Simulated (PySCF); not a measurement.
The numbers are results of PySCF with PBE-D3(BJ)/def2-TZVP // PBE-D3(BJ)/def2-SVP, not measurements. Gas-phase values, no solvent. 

Reference species: [Zr(H)4] (neutral, multiplicity 1).

| Quantity | Value |
|---|---|
| HOMO | -7.20 eV |
| charge on the central atom (Mulliken) | 0.67 e |
| LUMO | -3.52 eV |

Changed species: [Zr(CH3)4] (0 of 4 CH3 replaced by H; the reference has 4 of 4 CH3 replaced by H).

**Question.** What does the change do to the HOMO, charge on the central atom (Mulliken) and LUMO?

**Answer.** the HOMO increases by 1.10 eV, to -6.10 eV; the charge on the central atom (Mulliken) rises by 0.73 e, to 1.40 e; the LUMO increases by 1.75 eV, to -1.77 eV.
